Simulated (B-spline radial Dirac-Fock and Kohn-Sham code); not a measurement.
## Elastic scattering of 54.9 eV electrons by atomic radon

Method: relativistic (Dirac) partial waves in the static field of the Dirac-Fock atom with Furness-McCarthy exchange, without polarisation or absorption potentials. Computed with a radial B-spline solver. Below a few hundred eV the neglected polarisation potential matters, most of all at small angles.

| θ (°) | dσ/dΩ (Å²/sr) | Sherman function |
| --- | --- | --- |
| 0 | 7.17 | 0.000 |
| 0.5 | 7.16 | -0.001 |
| 1 | 7.15 | -0.001 |
| 2 | 7.07 | -0.002 |
| 4 | 6.78 | -0.004 |
| 8 | 5.73 | -0.010 |
| 12 | 4.32 | -0.018 |
| 16 | 2.90 | -0.031 |
| 24 | 0.919 | -0.102 |
| 32 | 0.274 | -0.226 |
| 45 | 0.333 | 0.115 |
| 60 | 0.430 | 0.312 |
| 75 | 0.288 | 0.364 |
| 90 | 0.0915 | -0.278 |
| 105 | 0.515 | -0.217 |
| 120 | 0.915 | -0.086 |
| 135 | 0.347 | -0.030 |
| 150 | 0.191 | 0.011 |
| 165 | 1.70 | -0.007 |
| 180 | 2.83 | 0.000 |

The total elastic cross section is 7.07 Å², the first transport cross section 6.59 Å² and the second, weighted with (3/2) sin²θ, 5.13 Å². The mean deflection is ⟨1 − cos θ⟩ = 0.933, and 51 % of the collisions scatter beyond 90°.

On this grid of angles the cross section has minima near 32°, 90°, 150°, from interference among the few low partial waves with large phase shifts.
